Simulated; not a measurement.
Candidate structures and what became of them. Cl2H6Si3. Multiplicity 1 throughout.

Level of theory: PBE0/def2-TZVP, restricted.

```csv
,start,first stationary point,final structure,point group,ΔE (kcal/mol)
A,Cl[SiH2][SiH2][SiH2]Cl,very flat minimum,same bonds,Cs,2.5
B,[SiH3][Si@H](Cl)[SiH2]Cl,minimum,same bonds,C1,2.7
C,[SiH3][Si]([SiH3])(Cl)Cl,minimum,same bonds,C2v,1.3
D,[SiH3][SiH2][SiH](Cl)Cl,minimum,same bonds,C1,0.0
```

ΔE is the electronic energy of the final structure above the lowest one found. Bonds are judged by distance (1.2 times the sum of covalent radii, 1.32 for bridging hydrogen, 1.5 where pieces are held stiffly; atoms across a flat four-ring of two O, N, S or halogen bridges, and doubly bridged s-block atoms, are not joined). These are local relaxations, not a global search. Each isomer stands in the conformation that its start led to.
